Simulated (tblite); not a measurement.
C₅H₉NO₂.
Z-matrix (Å and degrees, GFN2-xTB geometry), rows numbered from 1:
```
C 
C   1  1.5273
N   2  1.4484  1  112.11
C   3  1.4466  2  115.90  1   -86.40
C   3  1.3464  2  125.68  1    90.48
O   5  1.2229  3  123.33  2  -178.42
C   5  1.5172  3  119.53  2     1.71
O   7  1.2000  5  127.71  3   -25.75
H   1  1.0864  2  110.04  3   -63.52
H   1  1.0873  2  110.97  3    57.16
H   1  1.0863  2  109.60  3   177.16
H   2  1.0941  1  109.87  3  -119.29
H   2  1.0903  1  109.20  3   122.01
H   4  1.0917  3  110.12  2   -62.49
H   4  1.0906  3  110.42  2    58.04
H   4  1.0879  3  108.29  2   177.73
H   7  1.1053  5  110.04  3   158.94
```

All values are computed: GFN2-xTB (tblite) harmonic vibrations without scaling, gas phase. Against measured fundamentals such values can be off by several per cent, at times by over 20. One conformer, not necessarily the lowest.

Harmonic wavenumbers (cm⁻¹): 50.1, 93.5, 104.9, 123.5, 186.0, 201.2, 243.7, 330.0, 399.8, 417.7, 475.8, 541.5, 683.6, 727.1, 820.7, 906.4, 958.8, 1031.5, 1074.7, 1088.0, 1103.5, 1145.2, 1231.7, 1265.3, 1327.1, 1337.1, 1389.2, 1402.6, 1408.4, 1461.0, 1465.4, 1475.1, 1487.5, 1491.3, 1687.1, 1781.8, 2807.3, 2953.6, 2977.1, 2995.5, 3002.8, 3042.2, 3043.8, 3054.6, 3059.3.

A = 2347, B = 2179, C = 1238 MHz; mass 115.063 u (most abundant isotopes); point group C1, symmetry number 1.

Question: Zero-point energy?

Answer: ½Σν̃ = 29927 cm⁻¹ = 85.57 kcal/mol.

Question: Entropy at 298.15 K, 1 bar (ideal gas, RRHO, classical rotation)?

Answer: Translation 40.16, rotation 28.32, vibration 26.99: S = 95.5 cal/(mol K).

Question: And Cp and H(298.15 K) − H(0)?

Answer: Cp = 34.24 cal/(mol K), of which vibrations give 26.30 (their classical limit is 45 R = 89.4); H(298.15 K) − H(0) = 6.56 kcal/mol without the zero-point energy, 4.19 from vibrations.

Question: How do the functions run with temperature in this model?

Answer: 
```csv
T (K),S (cal/(mol K)),Cp (cal/(mol K)),H − H(0) (kcal/mol),G − H(0) (kcal/mol),ln q(vib)
50,57.0,13.1,0.49,-2.36,0.43
100,67.9,18.6,1.29,-5.50,1.58
373.15,103.8,40.2,9.35,-29.38,8.26
500,116.9,49.5,15.06,-43.39,11.14
750,139.8,63.4,29.30,-75.55,16.54
1000,159.4,72.6,46.38,-113.01,21.57
```

q(vib) and H(0) count from the zero-point level.

Question: Blend soft modes into free rotors: weight 1/[1 + (100 cm⁻¹/ν̃)⁴] for the oscillator and the rest for a rotor with moment μB/(μ + B), μ = h/(8π²ν), B = 10⁻⁴⁴ kg m². What vibrational entropy results?

Answer: 25.06 cal/(mol K) in place of 26.99, which changes −T·S at 298.15 K by +0.58 kcal/mol.

Hindered rotation and anharmonicity are outside this model. Other conformers, if any are populated, would add a mixing term that is left out. The structure is chiral; the term R ln 2 for an equal mix with its mirror image is left out.

The GFN2-xTB harmonic vibrations run behind this (17 atoms in its input) took 0.51 s (wall time) on one thread of Arm Neoverse V1, with a peak memory of 0.18 GiB. The host was shared with other jobs.
